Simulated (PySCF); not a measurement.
B(H)2(Me)(NH3) (CH8BN), SMILES BC.N (of its parts, which are bonded in the computed structure), neutral, multiplicity 1. Atoms are numbered in the order given.

```xyz
11

B     -0.7120    -0.0796     0.0000
H     -1.3848     0.0503     1.0192
H     -1.3848     0.0503    -1.0192
C      0.2655    -1.3629     0.0000
H     -0.3343    -2.2893     0.0000
H      0.9207    -1.4219     0.8913
H      0.9207    -1.4219    -0.8913
N      0.2581     1.2716     0.0000
H      0.8625     1.2905     0.8257
H     -0.3026     2.1261     0.0000
H      0.8625     1.2905    -0.8257
```

The structure is a stationary point at B3LYP-D3(BJ)/def2-SVP.

These are ωB97X/def2-TZVPD run with PySCF values and carry that method's errors.

total energy: -122.54907 hartree
point group: Cs
highest occupied level: -9.89 eV
lowest empty level: 1.24 eV
orbital gap: 11.13 eV
dipole moment: 5.07 D
quadrupole, principal values (traceless, Buckingham form, about the centre of nuclear charge): -5.37, -1.88, 7.24 D·Å
mean static polarisability: 44.3 bohr³ (6.56 Å³)
polarisability, principal values: 42.1, 43.6, 47.1 bohr³
